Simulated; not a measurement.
The numbers below are computed, except where a source is named.
Species: Li III. Configuration: 1s1.

Code: a radial shooting solver on a logarithmic mesh with Libxc functionals. Model: non-relativistic Kohn-Sham, PBEsol, spin-polarised, spherical densities, point nucleus; open shells are filled with parallel spins first.

Energy parts (hartree):
| part | energy |
|---|---|
| total | -4.44997 |
| kinetic | 4.44167 |
| electron-nucleus | -8.94095 |
| Hartree | 0.92779 |
| exchange-correlation | -0.87848 |

Orbitals (lengths in bohr, moments of r in powers of bohr; r(90%) holds 90 % of the orbital's charge):
[
 {"orbital": "1s up", "occ.": "1", "eigenvalue (hartree)": "-3.77860", "<1/r>": "2.980", "r(90%)": "0.903", "<r>": "0.5065", "<r^2>": "0.3442"}
]

The highest occupied level is 1s up at -102.82 eV. The electron density at the nucleus is 8.573 e/bohr^3. Spin moment in Bohr magnetons: 1. Summed over all electrons, <r^2> = 0.3442 bohr^2, which gives a Langevin (diamagnetic) susceptibility term of -0.273 x 10^-6 cm^3/mol.

Time and hardware: the run behind this took 0.04 s of wall time on one thread (processor not recorded).
